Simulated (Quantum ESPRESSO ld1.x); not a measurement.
Species: Fr4+. Configuration: [Hg] 6p3 (the NIST ground configuration).

Calculated with ld1.x of Quantum ESPRESSO 7.5: scalar-relativistic Kohn-Sham, PW91, spin-unpolarised, spherical densities, point nucleus.

Energy parts (eV):
| part | energy |
|---|---|
| total | -660066.6 |
| kinetic | 760624.6 |
| electron-nucleus | -1655278.8 |
| Hartree | 246251.2 |
| exchange-correlation | -11663.6 |

Orbitals (lengths in bohr, moments of r in powers of bohr):
1s: occ. 2; eigenvalue (eV) -101469.288; <r^4> 2.616e-07
2s: occ. 2; eigenvalue (eV) -18596.070; <r^4> 0.00003680
2p: occ. 6; eigenvalue (eV) -15718.557; <r^4> 0.00003193
3s: occ. 2; eigenvalue (eV) -4617.962; <r^4> 0.001307
3p: occ. 6; eigenvalue (eV) -3807.407; <r^4> 0.001506
3d: occ. 10; eigenvalue (eV) -3045.227; <r^4> 0.001158
4s: occ. 2; eigenvalue (eV) -1148.232; <r^4> 0.02740
4p: occ. 6; eigenvalue (eV) -883.045; <r^4> 0.03736
4d: occ. 10; eigenvalue (eV) -596.361; <r^4> 0.04833
4f: occ. 14; eigenvalue (eV) -285.165; <r^4> 0.06408
5s: occ. 2; eigenvalue (eV) -262.445; <r^4> 0.5562
5p: occ. 6; eigenvalue (eV) -184.061; <r^4> 0.9346
5d: occ. 10; eigenvalue (eV) -97.806; <r^4> 2.220
6s: occ. 2; eigenvalue (eV) -66.096; <r^4> 13.91
6p: occ. 3; eigenvalue (eV) -47.442; <r^4> 28.92

The highest occupied level is 6p at -47.442 eV. Summed over all electrons, <r^2> = 43.98 bohr^2, which gives a Langevin (diamagnetic) susceptibility term of -34.8 x 10^-6 cm^3/mol. The density falls to 0.001 e/bohr^3 at r = 3.57 bohr. For comparison, the ionisation energy in NIST's Atomic Spectra Database is 50 eV (theoretical). In exact Kohn-Sham theory the highest level is minus the ionisation energy, but local and semilocal functionals leave it too shallow, through self-interaction and a potential that decays too fast; potentials with the right tail come closer.

Beside tabulated values, note that spin-unpolarised runs miss the spin-polarisation part of the exchange energy of open shells, and scalar-relativistic runs lack spin-orbit coupling.

Run time: the calculation behind this took 1.7 s (wall time) on one thread (processor not recorded).
